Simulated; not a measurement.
C2H9AlOSi, charge -1, doublet, at a GFN2-xTB geometry (such geometries of metal compounds can be far from the true shape) (a state made from the parent by changing its charge; the spin is typed, not shown lowest) (a gas-phase anion, which may not be bound at this level); R2SCAN/STO-3G.

Starting point, a job that works:

Input for the program:
Input:
```yaml
crystal:
  periodic: [false, false, false]
  atoms:
    - {symbol: Al, position_ang: [-0.34881118, 1.10957421, 0.02588643]}
    - {symbol: C, position_ang: [1.57507863, 1.93532482, 0.01894674]}
    - {symbol: H, position_ang: [2.31333395, 1.44510279, 0.66935395]}
    - {symbol: H, position_ang: [1.54088226, 2.98474538, 0.34283830]}
    - {symbol: H, position_ang: [2.02336401, 1.94741159, -0.98453090]}
    - {symbol: C, position_ang: [-0.91295206, 1.10326809, 2.04201371]}
    - {symbol: H, position_ang: [-1.89113415, 0.62875202, 2.20329754]}
    - {symbol: H, position_ang: [-1.01592447, 2.13232368, 2.41326227]}
    - {symbol: H, position_ang: [-0.22115536, 0.60292991, 2.73447405]}
    - {symbol: O, position_ang: [-0.22542362, -0.59625247, -0.52258112]}
    - {symbol: Si, position_ang: [-0.03155260, -2.12172623, -0.90871916]}
    - {symbol: H, position_ang: [-0.90794084, -3.00433504, -0.11069328]}
    - {symbol: H, position_ang: [1.35467161, -2.59695235, -0.73488805]}
    - {symbol: H, position_ang: [-0.38918583, -2.32181328, -2.33268279]}
basis:
  gaussian:
    orbitals: STO-3G
hamiltonian:
  xc: r2scan
total_charge: -1
magnetization: {spin_polarized: true, initial_magnetization: 1}
```

It converges to -680.26427 Eh.

Edit:
```diff
   xc: r2scan
-total_charge: -1
+total_charge: -1.5
 magnetization: {spin_polarized: true, initial_magnetization: 1}
```

Q: Predict the outcome of the edited job.

A: The charge isn't a whole number. The program stops before any SCF cycle: `Error: invalid value for 'total_charge': a molecule in open space takes a whole number`.

Edit:
```diff
   xc: r2scan
-total_charge: -1
 magnetization: {spin_polarized: true, initial_magnetization: 1}
```

Q: Predict the outcome of the edited job.

A: The charge was left out, so it is taken as 0. The program stops before any SCF cycle: `Error: a molecule whose nuclei and cores have a total charge of 56 cannot have a net charge of 0 together with 1 unpaired electrons`.

Edit:
```diff
 total_charge: -1
-magnetization: {spin_polarized: true, initial_magnetization: 1}
+magnetization: {spin_polarized: true, initial_magnetization: 3}
```

Q: What happens when this is run?

A: 3 unpaired electrons were typed, another state of the same parity. The run ends without an error, but with the wrong result: -679.96072 Eh against -680.26427 Eh for the correct input (190.5 kcal/mol). Signs: <S^2> 3.75 in place of 0.75.

Edit:
```diff
 total_charge: -1
-magnetization: {spin_polarized: true, initial_magnetization: 1}
```

Q: What happens when this is run?

A: The magnetization block was left out for an open shell. The run ends without an error, but with the result of another method (restricted open-shell): -680.26397 Eh against -680.26427 Eh for the correct input (0.185 kcal/mol).
